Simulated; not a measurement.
A set of 12 reactions (group exchange), with CCSD(T)/CBS values in kJ/mol:

```tsv
reaction	ΔE
`C#C[O][SbH2]` + `CO[SiH](N)F` → `N[SiH](F)[O][SbH2]` + `C#COC`	-10.6
`[CH3][In]([CH3])[C](C)(C)C` + CH₄ → `[CH3][In]([CH3])[CH3]` + `CC(C)C`	-8.8
`C[CH2][Al]([CH3])[OH]` + BH₃ → `[BH2][Al]([CH3])[CH2]C` + H₂O	171.0
`OCBCl` + BH₃ → `BCO` + `BCl`	2.3
`Cl[SiH2][GeH3]` + SiH₄ → `[SiH3][SiH2][GeH3]` + HCl	82.4
`[CH3][GeH2][Se]C` + `CC(=O)C#N` → `[CH3][GeH2][C]#N` + `C[Se]C(C)=O`	6.4
`[AuH]` + `[Br][Au]` → `[Au][Au]` + HBr	-29.2
`[F][Zn][CH2][SiH3]` + `[F][SnH2][F]` → `[F][SnH]([F])[SiH3]` + `[CH3][Zn][F]`	-30.2
`[CH3][GeH]([CH3])[C]#N` + `C#C[SiH3]` → `[CH3][GeH]([CH3])[SiH3]` + `C#CC#N`	72.3
`OC1(I)C[SiH2]1` + CH₄ → `CC1(O)C[SiH2]1` + HI	6.2
`BOB[SiH2][AlH2]` + `C1CC1` → `BC1CC1` + `OB[SiH2][AlH2]`	82.6
`C[B]([GeH3])[AlH][F]` + CH₄ → `C[B](C)[GeH3]` + `[F][AlH2]`	-26.7
```

Calculated with an electronic-structure code (gas phase, PBE0-D4/def2-TZVP geometries, no zero-point term in ΔE). CBS: MP2 limit from def2 TZ/QZ plus the TZ coupled-cluster correction, frozen cores. This one scheme is used for every species. Functionals use def2-TZVPP. B3LYP here is the variant with VWN-RPA as its local correlation; programs differ in this. Elements past krypton have def2 core potentials. For Au, Br, Ge, I, In, Sb, Se, Sn outer-core shells are correlated without core-valence functions, which leaves a few kJ/mol of doubt a bond. Scalar relativity is left out up to krypton. One conformer a species, not always the lowest. Close contacts that the SMILES don't draw, and that count in the energies: O···B 1.68 Å in `BCO`.

Task: Give the mean, mean absolute and largest difference (level minus CCSD(T)/CBS, kJ/mol) for: PBE0-D4, B3LYP-D4, ωB97X-V, ωB97M-V, B2PLYP, PBE, PBE0, B3LYP, SCS-MP2/def2-TZVPP, CCSD/def2-TZVPP, CCSD(T)/def2-TZVPP, MP2/def2-QZVPP, HF/CBS(def2), MP2/CBS(def2). (Best estimate.)

Result: Computed: 
| level | mean | mean absolute | largest |
| --- | --- | --- | --- |
| PBE0-D4 | -4.5 | 7.0 | -25.6 |
| B3LYP-D4 | -0.7 | 5.7 | -18.6 |
| ωB97X-V | -0.5 | 3.3 | -10.7 |
| ωB97M-V | 0.2 | 4.3 | -9.2 |
| B2PLYP | -0.7 | 5.3 | -12.1 |
| PBE | -6.6 | 9.7 | -37.6 |
| PBE0 | -5.1 | 7.8 | -24.0 |
| B3LYP | -1.7 | 7.3 | -19.2 |
| SCS-MP2/def2-TZVPP | 0.3 | 5.9 | -20.4 |
| CCSD/def2-TZVPP | -0.3 | 3.5 | -11.8 |
| CCSD(T)/def2-TZVPP | -1.0 | 2.6 | -7.1 |
| MP2/def2-QZVPP | -0.3 | 6.1 | -24.6 |
| HF/CBS(def2) | 6.1 | 15.5 | -31.7 |
| MP2/CBS(def2) | 0.0 | 6.0 | -24.4 |

The largest T1 diagnostic in the set is 0.027, for `[AuH]` (customary mark 0.02).

CCSD(T)/CBS is a level of theory with its own doubt, and the functionals carry their triple-zeta basis error, so these figures describe this set and don't rank the functionals.

Wall-clock times of runs on species here (2 to 22 atoms): PBE0-D4/def2-TZVPP single point (45 runs), 0.2 to 8.5 s each on 2 to 4 threads, plus one NVIDIA H100 GPU for 2 of the runs; wB97X-V/def2-TZVPP single point (45 runs), 0.5 to 19 s each on 2 to 4 threads, plus one NVIDIA H100 GPU for 2 of the runs; PBE0-D4/def2-TZVP relaxation (45 runs), 0.65 s to 2.9 min each on 2 to 4 threads, plus one NVIDIA H100 GPU for 3 of the runs; PBE0-D4/def2-TZVP vibrational analysis (38 runs), 0.8 s to 7.1 min each on 2 to 4 threads, plus one NVIDIA H100 GPU for one of the runs. They ran on various AMD EPYC, Arm Neoverse and Intel Xeon processors (where recorded). Some hosts and some GPUs were shared with other jobs. The program was a development build.
